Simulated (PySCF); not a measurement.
# Electric field gradients and quadrupole coupling constants

Compound: trans-Zr(NCMe)2Cl4, C4H6Cl4N2Zr (singlet state).
Geometry (PBE0-D3(BJ)/def2-SVP, Å), atoms numbered from 1 in this order:
```xyz
17
C4H6Cl4N2Zr angstrom
Zr    -0.0669    0.0069    0.0023
N     -0.0520    0.0601    2.3053
C     -0.0090    0.1175    3.4543
C      0.0501    0.2055    4.8945
H      1.1000    0.2864    5.2119
H     -0.3982   -0.6917    5.3445
H     -0.4973    1.0976    5.2314
N     -0.0505   -0.0695   -2.2986
C     -0.0189   -0.1291   -3.4478
C      0.0345   -0.2115   -4.8885
H     -0.7059    0.4713   -5.3288
H     -0.1903   -1.2407   -5.2037
H      1.0406    0.0627   -5.2369
Cl     2.2965   -0.2970   -0.3285
Cl    -2.4244    0.3041   -0.3545
Cl     0.2324    2.3732    0.3095
Cl    -0.3693   -2.3461    0.3939
```

Field gradients from the PBE0/pcSseg-1 (def2-TZVP on Zr) density (PySCF, non-relativistic but for the core potentials past Kr), principal values in atomic units, ordered |Vxx| ≤ |Vyy| ≤ |Vzz|:

```tsv
atom	Vxx	Vyy	Vzz
N2	0.2780	0.2997	-0.5778
N8	0.2784	0.2989	-0.5773
Cl14	-0.0535	-0.5615	0.6150
Cl15	-0.0459	-0.5651	0.6110
Cl16	-0.0515	-0.5666	0.6181
Cl17	-0.0535	-0.5625	0.6160
```

Problem. Find the asymmetry η = (Vxx − Vyy)/Vzz and the couplings χ = eQV/h (234.96 MHz × Q in barn × V in au), with Q(14N) = 0.02044 b, Q(35Cl) = −0.0817 b.

Solution. 
| atom | environment | nucleus | η | χzz (MHz) | χxx (MHz) | χyy (MHz) |
| --- | --- | --- | --- | --- | --- | --- |
| N2 | nitrogen bonded to C and Zr | 14N | 0.04 | -2.775 | 1.335 | 1.439 |
| N8 | nitrogen bonded to C and Zr | 14N | 0.04 | -2.772 | 1.337 | 1.435 |
| Cl14 | chlorine bonded to Zr | 35Cl | 0.83 | -11.81 | 1.03 | 10.78 |
| Cl15 | chlorine bonded to Zr | 35Cl | 0.85 | -11.73 | 0.88 | 10.85 |
| Cl16 | chlorine bonded to Zr | 35Cl | 0.83 | -11.87 | 0.99 | 10.88 |
| Cl17 | chlorine bonded to Zr | 35Cl | 0.83 | -11.82 | 1.03 | 10.80 |

The gradient is axial or nearly so (η below 0.05) at N2 and N8. The tensor is traceless: Vxx + Vyy + Vzz = 0.

Problem. What is Vzz at Cl17 in SI units (1 au = 9.71736 × 10²¹ V/m²)?

Solution. 0.6160 au = 5.986 × 10²¹ V/m².

Problem. And the gradient at the other heavy atoms, for which no coupling is worked out here?

Solution. 
```csv
atom,environment,Vzz (au),η
C3,carbon bonded to C and N,-0.444,0.17
C4,carbon bonded to C and 3 H,0.227,0.01
C9,carbon bonded to C and N,-0.444,0.17
C10,carbon bonded to C and 3 H,0.227,0.01
```

Problem. What couplings would deuterons (Q(2H) = 0.00286 b) have in place of the hydrogens, at this geometry?

Solution. 
| atom | bonded to | bond length (Å) | Vzz (au) | η | χzz (kHz) |
| --- | --- | --- | --- | --- | --- |
| H5 | C4 | 1.100 | 0.2843 | 0.05 | 191 |
| H6 | C4 | 1.099 | 0.2852 | 0.05 | 192 |
| H7 | C4 | 1.100 | 0.2846 | 0.05 | 191 |
| H11 | C10 | 1.099 | 0.2852 | 0.05 | 192 |
| H12 | C10 | 1.100 | 0.2847 | 0.05 | 191 |
| H13 | C10 | 1.099 | 0.2849 | 0.05 | 191 |

Geometry: PBE0-D3(BJ)/def2-SVP; no solvent, vibrations or thermal averaging. Atoms past krypton carry effective core potentials; spin–orbit coupling is left out. These gradients aren't converged with respect to the basis.

Time and hardware: the PBE0/pcSseg-1 Zr:def2-TZVP NMR shielding run behind this (17 atoms in its input) took 1.8 min of wall time on one thread of Arm Neoverse V2, with a peak memory of 1.5 GiB. The host was shared, so the time is rough.
